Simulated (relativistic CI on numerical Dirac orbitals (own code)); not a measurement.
# Radial parameters of Ts XIII

These numbers are calculated, not measured: Dirac-Coulomb-Breit CI, separate exchange-only KLI orbitals for each configuration, a model potential for QED, unscaled Slater integrals (own radial code, finite nucleus).

Slater integrals F^k, G^k are unscaled and averaged over j, outside the closed core [Xe] 4f14 5d10 5f14; ζ comes from projecting the Hamiltonian with its Breit term on Σ l·s of the shell.

- 6s²6p⁶6d⁵: F^2(6d,6d) = 90468, F^4(6d,6d) = 62640, ζ(6d) = 24756 cm⁻¹; <r>(6d) = 1.195, <r^2>(6d) = 1.59 (bohr units).
- 6s²6p⁶6d⁴7s: F^2(6d,6d) = 90627, F^4(6d,6d) = 62743, ζ(6d) = 25055, G^2(6d,7s) = 43733 cm⁻¹; <r>(6d) = 1.192, <r^2>(6d) = 1.583, <r>(7s) = 1.532, <r^2>(7s) = 2.588 (bohr units).
- 6s²6p⁶6d⁴6f: F^2(6d,6d) = 90653, F^4(6d,6d) = 62760, ζ(6d) = 25162, F^2(6d,6f) = 71478, F^4(6d,6f) = 47104, G^1(6d,6f) = 79850, G^3(6d,6f) = 51093, G^5(6d,6f) = 37385, ζ(6f) = 2348.6 cm⁻¹; <r>(6d) = 1.192, <r^2>(6d) = 1.581, <r>(6f) = 1.547, <r^2>(6f) = 2.675 (bohr units).

(1) Give the Racah parameters of the d shell in 6s²6p⁶6d⁵.

Averages of the first 10 configurations, taken without configuration mixing, which lowers the lowest level and can move excited configurations by several eV; other configurations of the list can lie among them:

```
Configuration  Parity  States  Average energy above the lowest level (eV)
    6s²6p⁶6d⁵    even     252                                        16.7
  6s²6p⁶6d⁴7s    even     420                                        41.0
  6s²6p⁶6d⁴6f     odd    2940                                        86.1
    6s²6p⁵6d⁶     odd    1260                                       112.1
  6s²6p⁶6d⁴7p     odd    1260                                        74.2
6s²6p⁶6d³7s7p     odd    1440                                        99.0
6s²6p⁶6d³6f7s     odd    3360                                       111.5
  6s²6p⁶6d⁴8s    even     420                                       114.0
     6s6p⁶6d⁶    even     420                                       213.4
 6s²6p⁶6d³7s²    even     120                                        66.9
```

## Answers

(1) B = F²/49 − 5F⁴/441 = 1136 cm⁻¹ and C = 35F⁴/441 = 4971 cm⁻¹.

The run behind this needed 1.8 s of wall time on one thread of Intel Xeon 6975P-C (Granite Rapids). The host was shared with other jobs, which can slow a run.
